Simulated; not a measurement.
A nudged elastic band was laid between two geometries of C2H9B2NO (15 atoms, charge 0, multiplicity 1).

The calculation used RKS LDA/def2-SVP.

| Quantity | Value |
| --- | --- |
| movable images | 9 |
| climbing image | yes |
| spring | 5.0 eV/Å² |
| optimiser | quadratic models (default) |
| start path | IDPP |
| force threshold | 0.05 eV/Å |
| iteration limit | 60 |
| end points | relaxed |

Image 0:

```xyz
15
Properties=species:S:1:pos:R:3
C -1.818 -1.164 0.741
B -0.339 -1.561 0.926
C 0.818 -0.832 0.197
O 0.452 0.222 -0.644
B 1.030 1.449 -0.562
N 0.647 2.452 -1.457
H -2.461 -1.329 1.630
H -2.197 -1.884 -0.029
H -1.954 -0.148 0.315
H -0.015 -2.516 1.625
H 1.554 -0.498 0.981
H 1.397 -1.607 -0.374
H 1.880 1.678 0.295
H -0.056 2.293 -2.183
H 1.040 3.392 -1.432
```

Image 10:

```xyz
15
Properties=species:S:1:pos:R:3
C -0.691 -2.170 1.732
B -0.863 -1.105 0.619
C 0.373 -0.405 0.002
O 0.155 0.508 -1.029
B 0.667 1.765 -1.004
N 0.428 2.628 -2.076
H -1.181 -3.119 1.412
H -1.276 -1.860 2.629
H 0.353 -2.390 2.041
H -1.986 -0.815 0.225
H 0.945 0.064 0.852
H 1.066 -1.223 -0.338
H 1.336 2.142 -0.045
H -0.129 2.345 -2.886
H 0.780 3.584 -2.104
```

(1) What changes between the two ends?

(2) What energy profile does the band end with?

(3) What is the geometry of the highest image?

(4) What are the harmonic wavenumbers there?

Answers

(1) No bond is made or broken. The dihedral H10–B2–C3–O4 goes from 177 to -2°.

(2) The forces met the threshold. The highest image is number 6 of 0 to 10, 27.2 kJ/mol above the first end and 21.2 kJ/mol above the last; the last end lies 6.1 kJ/mol above the first. A vibrational analysis at the climbing image gives one clearly imaginary mode, 59i cm⁻¹: a first-order saddle point.

| image | path coordinate (Å) | energy (kJ/mol) | dihedral H10–B2–C3–O4 (°) |
| --- | --- | --- | --- |
| 0 | 0.00 | 0.0 | 177 |
| 1 | 1.22 | 0.7 | 175 |
| 2 | 2.43 | 4.2 | 161 |
| 3 | 3.65 | 22.8 | 124 |
| 4 | 4.87 | 22.9 | 91 |
| 5 | 6.08 | 22.6 | 83 |
| 6 | 7.30 | 27.2 | 69 |
| 7 | 8.59 | 23.0 | 45 |
| 8 | 9.88 | 13.2 | 24 |
| 9 | 11.17 | 7.9 | 7 |
| 10 | 12.46 | 6.1 | -2 |

(3) 
```xyz
15
Properties=species:S:1:pos:R:3
C -1.562 -0.484 1.426
B -0.422 -1.291 0.761
C 1.056 -0.753 0.689
O 1.027 -0.298 -0.660
B 0.682 0.986 -0.969
N 0.635 1.365 -2.311
H -2.487 -1.058 1.635
H -1.843 0.267 0.642
H -1.256 0.115 2.310
H -0.667 -2.291 0.098
H 1.287 0.093 1.380
H 1.856 -1.519 0.790
H 0.426 1.798 -0.086
H 0.843 0.708 -3.067
H 0.404 2.312 -2.609
```

(4) 59i, 65, 86, 126, 219, 260, 330, 440, 444, 489, 593, 718, 781, 796, 884, 904, 973, 989, 1010, 1077, 1140, 1159, 1227, 1249, 1297, 1322, 1365, 1375, 1418, 1540, 2506, 2520, 2927, 2940, 3019, 3022, 3085, 3518, 3643 cm⁻¹.

Time of the run: 11 min on 2 threads of Arm Neoverse N1 (shared host), peak memory 0.16 GiB.
